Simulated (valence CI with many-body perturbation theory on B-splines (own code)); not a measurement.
## Isoelectronic trend, 103 electrons, Lr to Lv13+

Method: valence CI with perturbative core correlation (CI+MBPT): three valence electrons over a frozen Dirac-Fock core [Rn] 5f14, a basis of 9 s, 9 p, 10 d, 8 f, 5 g, 3 h, 1 i functions for each j, with the one-electron correlation potential Σ1, the two-electron term Σ2, the three-electron term Σ3, Breit, model QED; selected CI, second order for the rest, scaled by the run's own slope (own B-spline code, finite nucleus). Basis and details of the method differ along the sequence, and some ions are missing.

Excitation energies in eV above the lowest level of each ion. Labels name the leading LS component, so a column can jump where levels mix; a blank means that no level of the computed list carries the label, and where several do, the lowest of them is shown. The ionisation energies from NIST are mostly theoretical or semi-empirical. By estimate, terms of the open shell hold to 2 to 4 % up to charges of about 25 and to about 1 % beyond; near the neutral end and where shells cross, configurations can be misplaced by 0.1 to 0.6 eV.

```
  Ion    Lowest level  IE (eV)  IE, NIST (eV)  6d3 4F_3/2  6d3 4F_5/2  6d3 4F_7/2  6d3 4P_1/2  6d3 2P_1/2
   Lr  7s2.7p 2P°_1/2    4.988    4.96 ± 0.05                                                            
 Sg3+      6d3 4F_3/2   35.548     35.5 ± 0.5           0       1.276       1.820       3.179       1.638
 Mt6+      6d3 4F_3/2   80.841                          0       2.333       3.256       3.388       6.400
 Cn9+      6d3 4F_3/2   136.38                          0       3.909       8.972       5.183       10.09
Lv13+      6d3 4F_3/2   224.41                          0       6.575       14.46       8.057       15.91
```

(1) Does the computed ground configuration or its J change in this range?

Shares of the ionisation energy in eV, for some of the ions:

```json
{"Ion": "Lr", "Σ1": "0.382", "Σ2": "-0.342", "Σ3": "-0.00391", "Breit": "-0.0105", "QED": "0.00702"}
{"Ion": "Mt6+", "Σ1": "1.74", "Σ2": "0.703", "Σ3": "-0.00589", "Breit": "-0.0341", "QED": "0.0199"}
{"Ion": "Lv13+", "Σ1": "2.19", "Σ2": "0.865", "Σ3": "-0.00778", "Breit": "-0.139", "QED": "0.0390"}
```

Answers

(1) Yes, from 7s2.7p 2P°_1/2 in Lr to 6d3 4F_3/2 in Sg3+.

Run times: 5 timed runs behind this took 2.3 to 3.4 min of wall time each (median 2.9 min), on one thread of Arm Neoverse V1 or Intel Xeon at 2.3 GHz. The hosts were shared, so the times are rough.
